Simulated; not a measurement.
`O[SiH](F)[SiH2]F` + HBr → `F[SiH2][SiH](F)Br` + H₂O at 500 K and 1 bar (ligand exchange at the Si–O bond).

Gas-phase electronic energies from the program, PBE0-D4/def2-TZVP geometries. CBS: MP2 limit from def2 TZ/QZ plus the TZ coupled-cluster correction, frozen cores. This one scheme is used for every species. For Br outer-core shells are correlated without core-valence functions, which leaves a few kJ/mol of doubt a bond. Scalar relativity is left out up to krypton. Each species was taken in one conformer, which may not be the lowest.

```tsv
species	CCSD(T)/CBS energy (Eh)	H − E (kJ/mol)	S (J/(mol·K))
`O[SiH](F)[SiH2]F`	-855.49429	170.2	429.1
HBr	-2573.91920	30.5	213.7
`F[SiH2][SiH](F)Br`	-3353.03256	134.3	441.7
H₂O	-76.37941	73.2	206.3
```

H − E and S are ideal-gas, rigid-rotor, harmonic terms from PBE0-D4/def2-TZVP, for one conformer and one mirror image of each species. 1 Eh = 2625.50 kJ/mol, R = 8.31446 J/(mol·K).

Question: By hand: ΔE, ΔH, ΔS and ΔG.

Answer: ΔE = (-3353.03256) + (-76.37941) − (-855.49429) − (-2573.91920) = 0.00152 Eh = 4.0 kJ/mol. Δ(H − E) = 134.3 + 73.2 − 170.2 − 30.5 = 6.8, so ΔH = 10.8 kJ/mol. ΔS = 441.7 + 206.3 − 429.1 − 213.7 = 5.2 J/(mol·K). ΔG = 10.8 − 500 × (5.2)/1000 = 8.2 kJ/mol.

Question: By hand: the equilibrium constant, and the temperature at which ΔG would vanish if ΔH and ΔS stayed fixed.

Answer: log₁₀ K = −ΔG/(RT ln 10) = -0.9. ΔG = 0 at ΔH/ΔS = 2077 K, though so small a ΔS makes that figure unsure.

The number of gas molecules stays the same, so ΔS is small and ΔH decides. A doubt of 5 kJ/mol in ΔE shifts log₁₀ K by 0.5 here. Other conformers and mirror images would add mixing entropy, several J/(mol·K) or more a flexible species. Modes under 60 cm⁻¹, often nearly free rotors, make the harmonic entropy too high. These are equilibria of isolated gas molecules and say nothing of rates. Largest T1 diagnostic: 0.012 (customary marks: 0.02 for closed shells, 0.045 for open ones).

Wall-clock times of runs on species here (2 to 9 atoms): PBE0-D4/def2-TZVP relaxation (4 runs), 0.8 to 34 s each; PBE0-D4/def2-TZVP vibrational analysis (4 runs), 0.8 to 76 s each. They ran on 2 to 4 threads of various AMD EPYC and Arm Neoverse processors (where recorded). Some hosts were shared, so the times are rough. The program was a development build.
